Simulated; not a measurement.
Question: All-electron atom: Md37+ in [Kr] 4d10 4f14 5s2 5p2. All-electron calculation, scalar-relativistic Kohn-Sham, exchange-only LDA, spin-polarised, spherical densities, finite nucleus; open shells are filled with parallel spins first (spin-orbit coupling, left out, can overturn this in heavy ions); Fermi nuclear charge, rms radius 5.89 fm (estimated from 0.836 A^(1/3) + 0.57 fm). Program: a radial shooting solver on a logarithmic mesh with Libxc functionals. Some entries of the table are withheld. Estimate them.

| orbital | occ. | eigenvalue (hartree) | <r^2> (bohr^2) |
|---|---|---|---|
| 1s up | 1 | -5415.287 | 0.0001990 |
| 1s down | 1 | -5415.251 | 0.0001990 |
| 2s up | 1 | -1087.503 | 0.002932 |
| 2s down | 1 | -1087.481 | 0.002932 |
| 2p up | 3 | -879.6050 | 0.002773 |
| 2p down | 3 | -879.5770 | 0.002773 |
| 3s up | 1 | -315.2398 | 0.01879 |
| 3s down | 1 | -315.2167 | 0.01879 |
| 3p up | 3 | -258.6513 | 0.02097 |
| 3p down | 3 | -258.6267 | 0.02097 |
| 3d up | 5 | -216.5776 | 0.01759 |
| 3d down | 5 | -216.5541 | 0.01759 |
| 4s up | 1 | -115.4802 | 0.08374 |
| 4s down | 1 | -115.4422 | 0.08371 |
| 4p up | 3 | -96.81466 | 0.09965 |
| 4p down | 3 | -96.77067 | 0.09955 |
| 4d up | 5 | -80.64005 | 0.1059 |
| 4d down | 5 | -80.59034 | 0.1057 |
| 4f up | 7 | -64.59577 | 0.09617 |
| 4f down | 7 | -64.54692 | 0.09588 |
| 5s up | 1 | -56.25554 | 0.2964 |
| 5s down | 1 | -56.02967 | 0.2954 |
| 5p up | 2 | -49.25420 | 0.3535 |
| 5p down | 0 | -49.00110 | 0.3527 |
| 5d up | 0 | (1) | 0.4027 |
| 5d down | 0 | (2) | 0.4023 |
| 5f up | 0 | -36.09518 | 0.4423 |
| 5f down | 0 | -35.84150 | 0.4425 |
| 6s up | 0 | -33.57963 | (3) |
| 6s down | 0 | -33.39583 | (4) |
| 6p up | 0 | -30.19514 | 0.9213 |
| 6p down | 0 | -30.03876 | 0.9274 |

Answer: 
(1) 5d up eigenvalue (hartree): -42.62436
(2) 5d down eigenvalue (hartree): -42.36476
(3) 6s up <r^2> (bohr^2): 0.7875
(4) 6s down <r^2> (bohr^2): 0.7920

The run behind this took 0.21 s on one thread (processor not recorded).
